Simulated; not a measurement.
Mulliken charges of CH₆AlBrSi (`[SiH3][CH2][AlH][Br]`) from PBE/def2-TZVPP (PBE0-D4/def2-TZVP geometry).

| atom | x (Å) | y (Å) | z (Å) | charge (e) |
| --- | --- | --- | --- | --- |
| Si1 | -0.323 | 0.560 | 1.315 | 0.150 |
| C2 | -0.637 | -0.449 | -0.228 | -0.322 |
| Al3 | 0.744 | -0.271 | -1.572 | 0.439 |
| Br4 | 2.619 | -1.512 | -1.333 | -0.234 |
| H5 | -0.133 | 1.995 | 0.956 | -0.055 |
| H6 | -1.452 | 0.475 | 2.280 | -0.053 |
| H7 | 0.915 | 0.091 | 1.991 | -0.043 |
| H8 | -1.595 | -0.136 | -0.658 | 0.112 |
| H9 | -0.720 | -1.500 | 0.069 | 0.113 |
| H10 | 0.666 | 0.695 | -2.816 | -0.105 |

Question: By hand: the dipole of these point charges (1 e Å = 4.8032 D).

Answer: Σ q r = (-0.415, 0.067, -0.137) e Å, of length 0.442 e Å = 2.12 D.

Question: How does the dipole of the full density compare? (Estimate.)

Answer: the program gave: (-0.363, 0.002, -0.034) e Å, 1.75 D; the point charges give 1.21 times that, at 15° from its direction.

Point charges leave out the atoms' own dipoles, such as those of lone pairs, and Mulliken's split depends on the basis, so the two needn't agree.

Wall-clock times of runs on this molecule (10 atoms): PBE0-D4/def2-TZVPP single point, 3.6 s; PBE0-D4/def2-TZVP relaxation, 44 s. They ran on 4 threads of Arm Neoverse V1. The hosts were shared, so the times are rough. The program was a development build.
